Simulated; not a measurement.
Pa V, 87 electrons, occupied as [Rn] 5f1 (the NIST ground configuration).

Method: Dirac Kohn-Sham, PBE, spin-unpolarised, spherical densities, point nucleus; open shells are shared between the two j in proportion to 2j + 1; computed with a radial shooting solver on a logarithmic mesh with Libxc functionals.

Energy parts (eV):
part                       energy
total                  -742858.40
kinetic                 906352.55
electron-nucleus      -1910808.67
Hartree                 274330.93
exchange-correlation    -12733.21

Orbitals (lengths in bohr, moments of r in powers of bohr; <r^-3> diverges for s and p1/2; r(max) is where P^2 peaks):
orbital,occ.,eigenvalue (eV),<r^-3>,r(max),<1/r>
1s1/2,2,-112831.7,-,0.008271,120.7
2s1/2,2,-21014.54,-,0.04933,30.41
2p1/2,2,-20252.24,-,0.03532,30.30
2p3/2,4,-16624.69,33950,0.04413,22.50
3s1/2,2,-5312.377,-,0.1392,11.07
3p1/2,2,-4967.252,-,0.1290,10.96
3p3/2,4,-4133.843,8381,0.1465,8.902
3d3/2,4,-3587.442,1489,0.1128,8.805
3d5/2,6,-3417.490,1153,0.1174,8.386
4s1/2,2,-1371.657,-,0.3101,4.739
4p1/2,2,-1216.927,-,0.3062,4.624
4p3/2,4,-1000.875,2196,0.3403,3.917
4d3/2,4,-754.4649,364.8,0.3284,3.735
4d5/2,6,-714.6360,275.1,0.3382,3.588
4f5/2,6,-391.1768,67.26,0.2887,3.316
4f7/2,8,-380.9082,63.04,0.2931,3.260
5s1/2,2,-331.2625,-,0.6471,2.092
5p1/2,2,-271.8431,-,0.6670,1.979
5p3/2,4,-221.4632,510.4,0.7386,1.719
5d3/2,4,-134.6151,69.65,0.8014,1.497
5d5/2,6,-127.1406,51.87,0.8250,1.443
5f5/2,0.428571,-38.2122,5.876,1.076,0.9491
5f7/2,0.571429,-37.3606,5.416,1.095,0.9301
6s1/2,2,-81.0258,-,1.374,0.8992
6p1/2,2,-63.3615,-,1.494,0.8062
6p3/2,4,-54.2158,91.47,1.668,0.7081
6d3/2,0,-32.6432,9.155,2.093,0.5400
6d5/2,0,-31.6623,6.862,2.157,0.5239
7s1/2,0,-29.7807,-,2.960,0.4160

The highest occupied level is 5f7/2 at -37.361 eV. Summed over all electrons, <r^2> = 47.45 bohr^2, which gives a Langevin (diamagnetic) susceptibility term of -37.6 x 10^-6 cm^3/mol.

Timing: the calculation behind this took 0.25 s of wall time on one thread (processor not recorded).
